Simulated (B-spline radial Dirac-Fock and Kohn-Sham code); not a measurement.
## Binding energies of Sg⁸⁷⁺

System: seaborgium as Sg⁸⁷⁺ in the configuration [Ar] 3d1 (predicted ground configuration); nuclear rms radius 5.9666 fm (A = 269).

Model: ΔSCF Dirac-Fock with Breit, self-energy and vacuum polarisation, finite nucleus, configuration average. Program: a radial B-spline solver. Electron correlation is not included. Energies are counted from the vacuum level.

All terms are in eV, carry their sign (relaxation lowers the binding energy) and add up to the binding energy; ⟨r⟩ is the mean radius of the orbital in the initial state.

| subshell | −ε (Koopmans) | relaxation | Gaunt | retardation | QED | binding energy | ⟨r⟩ (bohr) |
| --- | --- | --- | --- | --- | --- | --- | --- |
| K (1s) | 174421.9 | -50.85 | -885.44 | 86.10 | -430.35 | 173141.4 | 0.011 |
| L1 (2s) | 41162.6 | -11.91 | -116.21 | 9.42 | -80.15 | 40963.8 | 0.044 |
| L2 (2p1/2) | 40213.5 | -16.63 | -186.39 | 11.88 | -13.68 | 40008.7 | 0.035 |
| L3 (2p3/2) | 32124.0 | -10.54 | -103.08 | 26.07 | -12.39 | 32024.1 | 0.047 |
| M1 (3s) | 15989.2 | -1.56 | -29.45 | 3.15 | -20.55 | 15940.7 | 0.112 |
| M2 (3p1/2) | 15597.2 | -2.11 | -45.99 | 3.33 | -4.43 | 15548.0 | 0.104 |
| M3 (3p3/2) | 13431.2 | -1.30 | -26.56 | 7.77 | -4.34 | 13406.8 | 0.123 |
| M4,5 (3d) | 12762.5 | -1.69 | -14.70 | 3.06 | 0.10 | 12749.3 | 0.109 |

For the deepest level, K (1s), the Breit terms make up -0.462 % of the binding energy, QED -0.249 % and orbital relaxation -0.029 %.

Spin-orbit splittings: 2p 7984.6 eV, 3p 2141.2 eV.

Going to the tabulated ground configuration of the next ion removes an electron from M4,5 (3d), computed at 12749.3 eV. NIST lists 12990 ± 250 eV as the ionisation energy of this species (theoretical), +240.74 eV from the computed value, within the stated uncertainty.
